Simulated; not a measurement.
`Cl[SiH2]Cl` + `NC[SiH3]` → `[SiH3]CN[SiH2]Cl` + HCl  (ligand exchange at the Si–Cl bond)

Calculated with an electronic-structure code (gas phase, PBE0-D4/def2-TZVP geometries, no zero-point term in ΔE). CCSD(T)/CBS is the MP2 limit (def2-TZVPP, def2-QZVPP) plus CCSD(T) − MP2 in def2-TZVPP, frozen cores. This one scheme is used for every species. DFT in def2-TZVPP. B3LYP here is the variant with VWN-RPA as its local correlation; programs differ in this. Each species was taken in one conformer, which may not be the lowest.

```json
{"level": "PBE0-D4", "ΔE (kJ/mol)": "31.4", "difference from CCSD(T)/CBS": "2.6"}
{"level": "B3LYP-D4", "ΔE (kJ/mol)": "26.4", "difference from CCSD(T)/CBS": "-2.4"}
{"level": "ωB97X-V", "ΔE (kJ/mol)": "30.8", "difference from CCSD(T)/CBS": "2.0"}
{"level": "ωB97M-V", "ΔE (kJ/mol)": "30.6", "difference from CCSD(T)/CBS": "1.8"}
{"level": "r2SCAN", "ΔE (kJ/mol)": "33.9", "difference from CCSD(T)/CBS": "5.1"}
{"level": "B3LYP", "ΔE (kJ/mol)": "33.5", "difference from CCSD(T)/CBS": "4.7"}
{"level": "HF/def2-TZVPP", "ΔE (kJ/mol)": "36.0", "difference from CCSD(T)/CBS": "7.2"}
{"level": "SCS-MP2/def2-TZVPP", "ΔE (kJ/mol)": "27.7", "difference from CCSD(T)/CBS": "-1.1"}
{"level": "CCSD/def2-TZVPP", "ΔE (kJ/mol)": "26.5", "difference from CCSD(T)/CBS": "-2.3"}
{"level": "HF/CBS(def2)", "ΔE (kJ/mol)": "35.5", "difference from CCSD(T)/CBS": "6.7"}
{"level": "CCSD(T)/CBS", "ΔE (kJ/mol)": "28.8", "difference from CCSD(T)/CBS": "0"}
```

Largest T1 diagnostic among the species: 0.011.

In def2-TZVPP, CCSD(T) changes the Hartree–Fock value by −10.4 kJ/mol (the triples alone add −1.0 kJ/mol) and MP2 changes it by −8.7 kJ/mol. The D4 term adds −7.2 kJ/mol with B3LYP and −4.5 kJ/mol with PBE0; it sums over pairs of atoms, weighted by their polarisabilities, and B3LYP, whose exchange is more repulsive, gets the larger term.

CCSD(T)/CBS has its own doubt, a few kJ/mol and more with outer-core shells, so smaller differences from it don't rank the levels.

Wall-clock times of runs on species here (2 to 13 atoms): CCSD(T)/def2-QZVPP single point, 0.95 s on 2 threads; B3LYP-D4/def2-TZVPP single point (4 runs), 0.25 to 8 s each on 2 to 4 threads; B97M-V/def2-TZVPP single point (3 runs), 0.7 to 7.5 s each on 2 threads; wB97M-V/def2-TZVPP single point (4 runs), 0.8 to 18 s each on 2 to 4 threads; MP2/def2-QZVPP single point (3 runs), 7.5 to 50 s each on 2 to 4 threads; PBE0-D4/def2-TZVP vibrational analysis (3 runs), 1.5 to 81 s each on 2 threads. They ran on Arm Neoverse V1 or Arm Neoverse V2 (where recorded). Some hosts were shared, and the program was a development build.
